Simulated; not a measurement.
The numbers below are computed, except where a source is named.
Problem. Neutral radium, configuration [Rn] 7s2. Code: a radial shooting solver on a logarithmic mesh with Libxc functionals. Model: scalar-relativistic Kohn-Sham, r2SCAN, spin-polarised, spherical densities, finite nucleus; meta-GGA in the generalised Kohn-Sham scheme; Fermi nuclear charge, rms radius 5.7211 fm. Some entries of the table are withheld. Estimate them.

orbital  occ.  eigenvalue (hartree)  r(max) (bohr)  <1/r> (bohr^-1)
1s          2             -3830.825       0.008783            113.5
2s          2             -705.3124        0.05164            26.74
2p          6                   (1)            (2)            22.83
3s          2             -175.4709         0.1458            9.898
3p          6             -144.2027         0.1475            8.782
3d         10             -115.0790         0.1205            8.179
4s          2             -43.35592         0.3259            4.292
4p          6                   (3)         0.3460            3.819
4d         10             -22.03976         0.3501              (4)
4f         14             -10.12293         0.3088            3.085
5s          2              -9.05793            (5)            1.882
5p          6              -5.99608         0.7652            1.630
5d         10              -2.60257         0.8801            1.322
6s          2              -1.32292          1.525           0.7749
6p          6              -0.63408          1.833              (6)
7s          2              -0.12220          4.161           0.2583

Solution. 
(1) 2p eigenvalue (hartree): -594.4462
(2) 2p r(max) (bohr): 0.04363
(3) 4p eigenvalue (hartree): -33.08499
(4) 4d <1/r> (bohr^-1): 3.444
(5) 5s r(max) (bohr): 0.6898
(6) 6p <1/r> (bohr^-1): 0.6128

Run time: the calculation behind this needed 0.26 s of wall time on one thread of Arm Neoverse V2. The host was shared with other jobs, which can slow a run.
